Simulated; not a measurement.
Species: Db2+. Configuration: [Rn] 5f14 6d2 7d1 (not the ground configuration). Calculated with a radial shooting solver on a logarithmic mesh with Libxc functionals: scalar-relativistic Kohn-Sham, PBE, spin-polarised, spherical densities, finite nucleus; open shells are filled with parallel spins first (spin-orbit coupling, left out, can overturn this in heavy ions); Fermi nuclear charge, rms radius 5.96 fm (estimated from 0.836 A^(1/3) + 0.57 fm).

X-ray form factor f0, the Fourier transform of the density (f0(0) = 103):

sin(theta)/lambda (1/angstrom)  f0 (electrons)
0.05                                   101.616
0.1                                     98.517
0.15                                    94.679
0.2                                     90.220
0.25                                    85.396
0.3                                     80.559
0.4                                     71.620
0.5                                     64.049
0.6                                     57.787
0.8                                     48.223
1                                       41.328
1.25                                    34.975
1.5                                     29.993
2                                       22.151

Cost: the calculation behind this took 0.4 s (wall time) on one thread (processor not recorded).
